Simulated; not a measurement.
**Which isomer of AsH5PSn gives these data?**

These gas-phase data were calculated for one isomer of AsH5PSn at B3LYP-D3(BJ)/def2-SVP (harmonic, unscaled wavenumbers; equilibrium rotational constants with average atomic masses):

```
rotational constants            : 3.805, 1.038, 0.8338 GHz
all wavenumbers above 1500 cm⁻¹ : 2388, 2373, 2186, 2171, 1752
```

Candidates:

(1) `[PH2][SnH][AsH2]`, a doublet
(2) `[PH2][Sn][AsH3]`, a doublet
(3) `[PH3][Sn][AsH2]`, a doublet

Question: Which candidate do the data belong to?

Answer: Candidate (1). The band at 1752 cm⁻¹ lies where the Sn–H stretch is expected; (2), (3) have no mode between 1650 and 2000 cm⁻¹.

The same quantities for all candidates:

```tsv
	rotational constants (GHz)	wavenumbers above 1500 cm⁻¹	E above the lowest, B3LYP-D3(BJ)/def2-SVP (kcal/mol)
(1)	3.805, 1.038, 0.8338	2388, 2373, 2186, 2171, 1752	2.7
(2)	2.674, 1.157, 0.8198	2370, 2359, 2233, 2220, 2211	7.0
(3)	2.328, 1.285, 0.8409	2434, 2419, 2409, 2169, 2158	0.0
```

Harmonic stretches to hydrogen usually lie a few per cent above observed fundamentals. Each candidate is one conformer. Open shells are spin-unrestricted. Atoms past krypton carry core potentials. Programs: an electronic-structure code.

Time and hardware: 6 timed runs behind this (inputs of 8 atoms) needed 62 s to 2 min of wall time each (median 1.8 min), on 2 threads of Arm Neoverse V2. Launch command: `dft run input.yaml --threads 2 --pin off --max-ram 4350MiB --events-out events.jsonl --progress --plain --runs-dir runs`. The hosts were shared, and the program was a development build.
